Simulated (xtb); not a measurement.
xtb input (GFN2-xTB):

```bash
xtb mol.xyz --gfn 2 --ohess tight --chrg 1 --uhf 0
```
mol.xyz:
```
4

P     -0.20251698    -0.16222234    -0.82601816
O     -0.21394817    -0.18614448     0.64515036
H      1.19330508     0.23591458    -1.15759843
H     -0.86835080     0.21250275     1.29020126
```

End of the output:

```
optimized geometry written to: xtbopt.xyz

           -------------------------------------------------
          | TOTAL ENERGY               -7.131339025964 Eh   |
          | TOTAL ENTHALPY             -7.106373484046 Eh   |
          | TOTAL FREE ENERGY          -7.133619311862 Eh   |
          | GRADIENT NORM               0.000043967957 Eh/α |
          | HOMO-LUMO GAP               2.378147540098 eV   |
           -------------------------------------------------

------------------------------------------------------------------------
------------------------------------------------------------------------
 total:
 SCF:
 ANC optimizer:
 analytical hessian:
```

It need not be the lowest isomer of its formula.
